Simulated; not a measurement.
Harmonic frequencies (cm⁻¹) at PBE0-D4/def2-TZVP from the program: 40, 81, 100, 245, 325, 420, 588, 639, 680, 724, 848, 850, 1067, 1126, 1142, 1298, 1308, 1442, 1481, 1960, 3032, 3070, 3101, 3156.

Each molecule was computed in one conformer, which needn't be the lowest.

(1) Which molecule is it?
A. `[SiH3]C=C=CI`
B. `CC(=O)C=O`
C. `BC1=C(S)C1`
D. `[F][AlH][CH2]CCl`

Results:

(1) D.

Wall times of runs on species here: PBE0-D4/def2-TZVP vibrational analysis (4 runs), 1.8 to 3.9 min each. They ran on 2 to 4 threads of Arm Neoverse V1 or Arm Neoverse V2 (where recorded). Some shared hosts; development build.
